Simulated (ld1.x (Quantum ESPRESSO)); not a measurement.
Scattering properties, TM potential for Po

Po (Z = 84), norm-conserving Troullier–Martins (Kleinman–Bylander form), made with ld1.x (Quantum ESPRESSO) 7.5 (PBE, scalar-relativistic). Core [Xe] 4f14 5d10, reference 6s1 6p5. Waves: 6s (bound): rc 1.65 bohr; 6p (bound): rc 1.70 bohr; 6d channel at 0.15 Ry: rc 1.70 bohr. Local part: all-electron potential smoothed inside 1.35 bohr (lloc = -1). Core correction: none.

The phase is arctan(r·u′/u) with u = r·R(r), unwrapped; energies in Ry, scanned from -3 to 5 Ry. A pole is an energy at which the radial function vanishes at the test radius. The pseudo phase is shifted by a multiple of π to meet the all-electron one at the reference energy, and phase errors are pseudo minus all-electron; the curves can meet again beyond the range given. Levels narrower than the energy grid can be missing from the lists of poles. Where the grid stepped over a known ghost or core level, its pole and its step of π were put in at the level’s energy.

```json
{"channel": "s", "radius (bohr)": "1.85", "reference energy (Ry)": "-1.31", "poles, all-electron": "4.20", "poles, pseudo": "2.81", "unbroken range about the reference energy with phases within 0.05 rad": "below 2.3", "phase error 1 Ry above the reference energy (rad)": "-0.011"}
{"channel": "p", "radius (bohr)": "1.85", "reference energy (Ry)": "-0.46", "poles, all-electron": "none", "poles, pseudo": "none", "unbroken range about the reference energy with phases within 0.05 rad": "the whole range", "phase error 1 Ry above the reference energy (rad)": "+0.013"}
{"channel": "d", "radius (bohr)": "1.85", "reference energy (Ry)": "0.15", "poles, all-electron": "-2.56, -1.72", "poles, pseudo": "-0.47", "unbroken range about the reference energy with phases within 0.05 rad": "-0.4 to 2.0", "phase error 1 Ry above the reference energy (rad)": "+0.019"}
```

Note: ghost states, extra bound levels that the all-electron valence spectrum of the same l lacks: s at -198.5 eV, d at -67.6 eV, p at -54.5 eV, d at -3.5 eV. A true bound ghost makes a file unfit for plane-wave use.

Phases in the s channel:

| E (Ry) | all-electron | pseudo |
| --- | --- | --- |
| -3.00 | 0.947 | 0.937 |
| -2.76 | 0.876 | 0.866 |
| -2.52 | 0.786 | 0.777 |
| -2.28 | 0.669 | 0.662 |
| -2.04 | 0.519 | 0.512 |
| -1.80 | 0.326 | 0.322 |
| -1.56 | 0.090 | 0.089 |
| -1.32 | -0.172 | -0.172 |
| -1.08 | -0.426 | -0.427 |
| -0.84 | -0.647 | -0.651 |
| -0.60 | -0.825 | -0.832 |
| -0.36 | -0.962 | -0.972 |
| -0.12 | -1.068 | -1.082 |
| 0.12 | -1.151 | -1.167 |
| 0.36 | -1.216 | -1.236 |
| 0.60 | -1.270 | -1.292 |
| 0.84 | -1.314 | -1.339 |
| 1.08 | -1.350 | -1.379 |
| 1.32 | -1.381 | -1.413 |
| 1.56 | -1.408 | -1.444 |
| 1.80 | -1.432 | -1.471 |
| 2.04 | -1.452 | -1.496 |
| 2.28 | -1.471 | -1.520 |
| 2.52 | -1.487 | -1.543 |
| 2.76 | -1.502 | -1.566 |
| 3.00 | -1.516 | -1.589 |
| 3.24 | -1.528 | -1.613 |
| 3.48 | -1.540 | -1.639 |
| 3.72 | -1.551 | -1.668 |
| 3.96 | -1.561 | -1.703 |
| 4.20 | -1.571 | -1.747 |
| 4.44 | -1.580 | -1.808 |
| 4.68 | -1.589 | -1.898 |
| 4.92 | -1.598 | -2.053 |

The phases are scanned on a grid, which can step over a narrow ghost, so a range of agreement may be shorter than given.

Time and hardware: the run behind this took 1.4 s on one thread (processor not recorded).
